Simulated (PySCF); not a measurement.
Level of theory: delta-SCF UKS SCAN, pcX-2 on the ionised atom, pcseg-1 elsewhere, spin-free X2C in PySCF. Geometries: PBE0-D3(BJ)/def2-SVP; isolated species, one conformer each. Values against the vacuum level.

**Question.** Rank by computed C 1s binding energy, lowest first.
A. C3 in `[CH2:1]=[C:2]([CH3:3])[CH2:4][O:5][BH:6][NH2:7]`
B. C6 in `[CH3:1][B:2]([CH3:3])[NH:4][C:5]([CH3:6])=[O:7]`
C. C6 in `[CH3:1][B:2]([CH3:3])[N:4]([CH3:5])[CH:6]=[O:7]`

**Answer.** A (290.58 eV), B (291.21 eV), C (293.69 eV).

The highest is bonded to O (double bond), N and H, the lowest to C and 3 H; the range is 3.11 eV.

**Question.** Order these sites by rising O 1s binding energy.
A. Oxygen in `C=C(C)COBN`
B. Oxygen in `C[SiH2]O`
C. Oxygen in `CB(C)N(C)C=O`
D. Oxygen in `[SiH3][O][GeH2][N]1CCCC1`

**Answer.** D (536.84 eV), C (537.33 eV), A (538.10 eV), B (538.52 eV).

From the lowest up, the atoms are bonded to: Ge and Si (536.84); C (double bond) (537.33); C and B (538.10); H and Si (538.52).

**Question.** Order these sites by rising N 1s binding energy.
A. Nitrogen in `[SiH3][O][GeH2][N]1CCCC1`
B. Nitrogen in `C=C(C)COBN`
C. Nitrogen in `CB(C)N(C)C=O`

**Answer.** A (404.04 eV), B (405.15 eV), C (405.53 eV).

The highest is bonded to 2 C and B, the lowest to 2 C and Ge; the range is 1.49 eV.

Timing: 5 timed runs behind this (inputs of 9 to 21 atoms) took 13 s to 4.1 min of wall time each (median 2.4 min), on one thread of Arm Neoverse N1 or Intel Xeon Platinum 8259CL (where recorded). Some hosts were shared, so the times are rough.
